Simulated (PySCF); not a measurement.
Isomers of C5H4. All species are isolated molecules in the gas phase. Strings in code marks are SMILES.

The dipole moment from two functionals at the same geometries (PBE0-D3(BJ)/def2-TZVP), both in PySCF: PBE-D3(BJ)/def2-TZVP and PBE0-D3(BJ)/def2-TZVP. 

```tsv
species	PBE0-D3(BJ)/def2-TZVP (D)
`C(C1C=C1)#C`	1.23
`C#CC=C=C`	0.77
`C=C=C=C=C`	0.00
`C(#C)CC#C`	0.56
`C1C(C#C)=C1`	0.35
`C#CC#CC`	1.35
```

Problem. What does PBE-D3(BJ)/def2-TZVP give for each?

Solution. 
- `C(C1C=C1)#C`: 1.22
- `C#CC=C=C`: 0.74
- `C=C=C=C=C`: 0.00
- `C(#C)CC#C`: 0.58
- `C1C(C#C)=C1`: 0.34
- `C#CC#CC`: 1.41
Over these rows, drawn at random from the members with no instability flagged (it was tested for open shells, ions and some series alone), PBE minus PBE0-D3(BJ): mean +0.01 D, from -0.03 D to +0.06 D.
